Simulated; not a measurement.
H$_{5}$InO$_{3}$ (SMILES O.[OH][InH][OH]), singlet, geometry from GFN2-xTB (such geometries of metal compounds can be far from the true shape) (all electrons, no relativity); SC-NEVPT2/STO-3G, CASSCF(4,5).

The program was given this input:
Input:
```yaml
crystal:
  periodic: [false, false, false]
  atoms:
    - {symbol: In, position_ang: [0.34537210, -0.16310239, -0.16856904]}
    - {symbol: H, position_ang: [1.38512798, -1.37089507, -0.65964208]}
    - {symbol: O, position_ang: [0.56593430, 0.84862428, 1.50593481]}
    - {symbol: H, position_ang: [1.41627780, 1.22711990, 1.70948059]}
    - {symbol: O, position_ang: [-0.87769675, 0.78237312, -1.38774104]}
    - {symbol: H, position_ang: [-0.53561440, 1.13754360, -2.20297565]}
    - {symbol: O, position_ang: [-1.64562167, -0.72100929, 0.83749472]}
    - {symbol: H, position_ang: [-2.10650215, -0.15650139, 0.19918561]}
    - {symbol: H, position_ang: [-1.42344903, -0.12515469, 1.56832653]}
basis:
  gaussian:
    orbitals: STO-3G
magnetization: {spin_polarized: false}
correlation: {method: sc_nevpt2, electrons: all, active_space: {window: {electrons: 4, orbitals: 5}}}
```

It wrote (shortened):

```
Functional definition: HF
657 factors; integrals over basis functions are off by at most 5.8e-5 eV
mean field evaluation 1: about -160742.1816 eV, gradient 3.2e1 eV
mean field evaluation 2: about -160742.2669 eV, gradient 3.2e1 eV
mean field evaluation 4: about -160746.1615 eV, gradient 1.6e0 eV
mean field evaluation 8: about -160746.1739 eV, gradient 3.7e-4 eV
mean field -160746.17392978 eV, -5907.3129342492 hartree, gradient 3.4e-6 eV, S^2 0.000000; 0 other end points of the search recorded, 0 dependent functions left out
reference -160746.17392978 eV, -5907.3129342492 hartree; 39, 39 occupied and 8, 8 virtual orbitals, 657 factors
state -160747.29542484 eV, -5907.3541484326 hartree
state -160747.29542484 eV, -5907.3541484326 hartree; corrected -160750.23680740 eV, -5907.4622422478 hartree
state -160746.87233640 eV, -5907.3386002192 hartree
state -160746.87233640 eV, -5907.3386002192 hartree; corrected -160750.18813042 eV, -5907.4604534019 hartree
state -160747.29542484 eV, -5907.3541484326 hartree; corrected -160750.23680740 eV, -5907.4622422478 hartree
2 active orbitals were swapped for others, from the solution at -160746.87229130 eV, -5907.3385985618 hartree to that at -160747.29538096 eV, -5907.3541468201 hartree; typed "places" are swapped only where nearly empty or full, and so, without "given_window_search", are "orbital_numbers", "shells" and a window whose orbitals a file names under [Active]
Total energy: -160750.23680740 eV, -5907.4622422478 hartree
```
